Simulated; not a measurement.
The mendelevium ion Md2+, 99 electrons, occupied as [Rn] 5f12 7s1 (not the ground configuration).

Calculated with a radial shooting solver on a logarithmic mesh with Libxc functionals: scalar-relativistic Kohn-Sham, PBE, spin-polarised, spherical densities, point nucleus; open shells are filled with parallel spins first (spin-orbit coupling, left out, can overturn this in heavy ions).

Energy parts (eV):
| part | energy |
|---|---|
| total | -970169.59 |
| kinetic | 1199839.73 |
| electron-nucleus | -2508669.78 |
| Hartree | 353919.39 |
| exchange-correlation | -15258.94 |

Orbitals (lengths in bohr, moments of r in powers of bohr; r(max) is where P^2 peaks):
orbital  occ.  eigenvalue (eV)       <r^4>    r(max)
1s up       1        -146714.9   1.158e-07  0.006740
1s down     1        -146714.8   1.158e-07  0.006740
2s up       1        -28482.64  0.00001511   0.04142
2s down     1        -28482.63  0.00001511   0.04142
2p up       3        -22716.74  0.00001547   0.03660
2p down     3        -22716.72  0.00001547   0.03660
3s up       1        -7412.708   0.0005323    0.1182
3s down     1        -7412.399   0.0005323    0.1182
3p up       3        -5847.999   0.0006939    0.1237
3p down     3        -5847.667   0.0006938    0.1237
3d up       5        -4698.200   0.0005441    0.1016
3d down     5        -4697.935   0.0005441    0.1016
4s up       1        -2001.698     0.01028    0.2622
4s down     1        -2001.496     0.01028    0.2622
4p up       3        -1493.556     0.01517    0.2855
4p down     3        -1493.389     0.01517    0.2855
4d up       5        -1055.387     0.01860    0.2879
4d down     5        -1055.198     0.01859    0.2879
4f up       7        -615.1756     0.01867    0.2458
4f down     7        -614.8769     0.01865    0.2458
5s up       1        -478.2343      0.1655    0.5324
5s down     1        -477.3365      0.1651    0.5322
5p up       3        -315.1312      0.2850    0.5983
5p down     3        -313.9933      0.2843    0.5980
5d up       5        -164.3559      0.5430    0.6659
5d down     5        -163.0547      0.5426    0.6654
6s up       1         -83.3796       3.884     1.110
6s down     1         -82.2459       3.910     1.112
6p up       3         -45.3033       10.61     1.355
6p down     3         -44.3755       10.62     1.358
5f up       7         -27.2818       3.521    0.7995
5f down     5         -25.9966       3.594    0.7991
7s up       1         -18.2549       154.2     2.731
7s down     0         -17.1790       149.5     2.734

The highest occupied level is 7s up at -18.255 eV. The density falls to 0.001 e/bohr^3 at r = 4.07 bohr. Spin moment in Bohr magnetons: 3. Summed over all electrons, <r^2> = 58.38 bohr^2, which gives a Langevin (diamagnetic) susceptibility term of -46.2 x 10^-6 cm^3/mol.

Run time: the calculation behind this took 0.34 s (wall time) on one thread (processor not recorded).
